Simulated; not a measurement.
The mean radii <r> (bohr) of the occupied orbitals of an atom or ion are listed with their occupations. All-electron calculation, scalar-relativistic Kohn-Sham, AM05, spin-polarised, spherical densities, finite nucleus; Fermi nuclear charge, rms radius of each element as measured or else 0.836 A^(1/3) + 0.57 fm. Program: a radial shooting solver on a logarithmic mesh with Libxc functionals.

| orbital | occ. | <r> |
|---|---|---|
| 1s up | 1 | 0.01240 |
| 1s down | 1 | 0.01240 |
| 2s up | 1 | 0.05202 |
| 2s down | 1 | 0.05202 |
| 2p up | 3 | 0.04937 |
| 2p down | 3 | 0.04937 |
| 3s up | 1 | 0.1344 |
| 3s down | 1 | 0.1344 |
| 3p up | 3 | 0.1401 |
| 3p down | 3 | 0.1401 |
| 3d up | 5 | 0.1279 |
| 3d down | 5 | 0.1278 |
| 4s up | 1 | 0.2891 |
| 4s down | 1 | 0.2891 |
| 4p up | 3 | 0.3142 |
| 4p down | 3 | 0.3142 |
| 4d up | 5 | 0.3248 |
| 4d down | 5 | 0.3248 |
| 4f up | 7 | 0.3157 |
| 4f down | 7 | 0.3156 |
| 5s up | 1 | 0.5896 |
| 5s down | 1 | 0.5888 |
| 5p up | 3 | 0.6675 |
| 5p down | 3 | 0.6662 |
| 5d up | 5 | 0.7737 |
| 5d down | 5 | 0.7716 |
| 6s up | 1 | 1.290 |
| 6p up | 3 | 1.619 |
| 6p down | 3 | 1.643 |
| 5f up | 7 | 1.150 |
| 5f down | 3 | 1.172 |
| 7s up | 1 | 3.648 |
| 7s down | 1 | 3.815 |
| 6d up | 1 | 3.027 |

Name the element and its charge. Open shells, if any, are filled with parallel spins first.

Answer. Z = 98, californium, charge 0: Cf in [Xe] 4f14 5d10 5f10 6s1 6p6 7s2 6d1. The 1s radius gives Z: for a bare nucleus <r> = (2 gamma + 1)/(2Z) with gamma = sqrt(1 - (Z/c)^2), 0.01223 bohr for Z = 98, and screening makes it slightly larger (0.01240 here). The occupations add up to 98, and the charge is Z minus that.

Timing: the run behind this needed 0.41 s of wall time on one thread (processor not recorded).
